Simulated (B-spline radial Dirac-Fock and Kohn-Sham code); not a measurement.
**Photoemission from Db at Cu Kα (8047.8 eV), detector at θ = 60°, φ = 180°**

System: the free dubnium atom, configuration [Rn] 5f14 6d3 7s2 (predicted ground configuration). The computed values come from a radial finite-basis atomic code: Dirac-Hartree-Slater photoionisation with a Latter tail; cross sections with all multipoles, angular parameters from the dipole term and its interference with E2. Thresholds are orbital energies of the model. For linearly polarised light dσ/dΩ = σ/(4π) [1 + β P₂(cos θ) + (δ + γ cos²θ) sin θ cos φ], with θ from the polarisation vector and φ the angle between the beam and the projection of the electron momentum on the plane normal to the polarisation. The dipole factor is 1 + βP₂ and the non-dipole term is the rest of the bracket. Open shells are filled statistically over j.

```csv
subshell,threshold (eV),σ (kb),β,γ,δ,dipole factor,non-dipole term,dσ/dΩ (kb/sr)
3p1/2,7997.2,10.1,0.08,-0.43,0.418,0.991,-0.268,0.583
3p3/2,6172.8,31.1,1.19,0.16,0.031,0.851,-0.062,1.95
3d3/2,5489.2,40.4,1.03,-0.24,0.069,0.871,-0.009,2.77
3d5/2,5152.1,51.5,1.19,-0.03,0.064,0.851,-0.049,3.29
4s,2324.0,2.78,1.54,0.67,-0.010,0.807,-0.135,0.149
4p1/2,2117.3,3.72,1.66,0.11,-0.023,0.793,-0.003,0.234
4p3/2,1608.7,8.81,1.63,-0.06,0.013,0.796,+0.001,0.559
4d3/2,1281.2,8.21,1.41,0.38,0.089,0.824,-0.158,0.435
4d5/2,1193.3,10.5,1.36,0.55,0.077,0.830,-0.186,0.539
4f5/2,760.6,2.96,1.01,1.22,0.261,0.874,-0.491,0.0904
4f7/2,735.3,3.54,0.96,1.27,0.267,0.880,-0.505,0.105
5s,562.3,0.870,1.58,0.43,-0.012,0.803,-0.083,0.0499
5p1/2,473.0,1.09,1.71,0.03,-0.022,0.786,+0.012,0.0691
5p3/2,334.6,2.37,1.68,-0.03,0.016,0.790,-0.008,0.148
5d3/2,203.0,1.85,1.46,0.48,0.085,0.818,-0.178,0.0940
5d5/2,182.7,2.33,1.37,0.65,0.075,0.829,-0.205,0.116
5f5/2,32.53,0.459,1.00,1.25,0.252,0.875,-0.488,0.0141
5f7/2,28.93,0.535,0.95,1.29,0.258,0.881,-0.503,0.0161
6s,89.04,0.192,1.58,0.38,-0.012,0.802,-0.072,0.0111
6p1/2,60.07,0.207,1.72,0.03,-0.021,0.784,+0.013,0.0131
6p3/2,36.04,0.379,1.70,-0.02,0.017,0.788,-0.010,0.0235
6d3/2,5.95,0.0392,1.47,0.50,0.084,0.817,-0.181,0.00198
6d5/2,4.60,0.0424,1.37,0.67,0.075,0.828,-0.209,0.00209
7s,8.01,0.0191,1.59,0.37,-0.012,0.802,-0.070,0.00112
```
